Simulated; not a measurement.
All-electron atom: K3+ in [He] 2s2 2p5 3s2 3p4 4p1 (not the ground configuration). Method: scalar-relativistic Kohn-Sham, SOGGA, spin-polarised, spherical densities, finite nucleus; open shells are filled with parallel spins first; Fermi nuclear charge, rms radius 3.4349 fm; computed with a radial shooting solver on a logarithmic mesh with Libxc functionals.

Normalised radial functions P(r) = r R(r), r in bohr:

r           3s up    3p up    4p up
0.005793   0.0972   0.0029   0.0012
0.006584   0.1086   0.0037   0.0016
0.007483   0.1212   0.0047   0.0020
0.008505   0.1348   0.0059   0.0026
0.009744   0.1504   0.0077   0.0033
0.01107    0.1663   0.0097   0.0042
0.01259    0.1831   0.0124   0.0053
0.01442    0.2018   0.0159   0.0068
0.01639    0.2199   0.0201   0.0086
0.01863    0.2382   0.0254   0.0109
0.02117    0.2563   0.0319   0.0137
0.02426    0.2744   0.0406   0.0175
0.02757    0.2896   0.0508   0.0218
0.03133    0.3020   0.0632   0.0271
0.03561    0.3104   0.0783   0.0336
0.0408     0.3133   0.0978   0.0420
0.04637    0.3088   0.1198   0.0514
0.0527     0.2955   0.1457   0.0625
0.0599     0.2716   0.1759   0.0754
0.06862    0.2328   0.2127   0.0912
0.07799    0.1823   0.2517   0.1079
0.08864    0.1177   0.2945   0.1261
0.1016     0.0336   0.3429   0.1467
0.1154    -0.0584   0.3894   0.1663
0.1312    -0.1596   0.4343   0.1851
0.1491    -0.2650   0.4744   0.2016
0.1708    -0.3736   0.5068   0.2145
0.1942    -0.4629   0.5224   0.2198
0.2207    -0.5291   0.5179   0.2160
0.2508    -0.5608   0.4877   0.2006
0.2873    -0.5453   0.4221   0.1692
0.3266    -0.4764   0.3253   0.1241
0.3712    -0.3515   0.1940   0.0640
0.4252    -0.1612   0.0201  -0.0142
0.4833     0.0612  -0.1684  -0.0970
0.5493     0.3072  -0.3692  -0.1820
0.6243     0.5536  -0.5675  -0.2606
0.7153     0.7868  -0.7567  -0.3259
0.8129     0.9524  -0.8957  -0.3585
0.9239     1.0449  -0.9807  -0.3526
1.05       1.0550  -1.0025  -0.3018
1.203      0.9794  -0.9550  -0.1970
1.367      0.8442  -0.8526  -0.0569
1.554      0.6730  -0.7114   0.1101
1.766      0.4946  -0.5529   0.2851
2.024      0.3244  -0.3897   0.4557
2.3        0.1984  -0.2582   0.5807
2.614      0.1100  -0.1572   0.6556
2.995      0.0522  -0.0836   0.6663
3.404      0.0226  -0.0411   0.6083
3.869      0.0085  -0.0177   0.5005
4.397      0.0027  -0.0066   0.3718
5.037      0.0006  -0.0019   0.2416
5.725      0.0001  -0.0005   0.1424
6.507      0.0000  -0.0001   0.0731
7.396      0.0000  0.0000   0.0322
8.473      0.0000  0.0000   0.0112
9.63       0.0000  0.0000   0.0034

3s up: eigenvalue -86.259 eV, 2 radial nodes at r = 0.107, 0.467 bohr, <r> = 1.13 bohr, 90 % of the charge inside 1.67 bohr. 3p up: eigenvalue -67.966 eV, 1 radial node at r = 0.431 bohr, <r> = 1.18 bohr, 90 % of the charge inside 1.79 bohr. 4p up: eigenvalue -22.643 eV, 2 radial nodes at r = 0.415, 1.43 bohr, <r> = 3.05 bohr, 90 % of the charge inside 4.37 bohr.

Timing: the calculation behind this took 0.1 s (wall time) on one thread (processor not recorded).
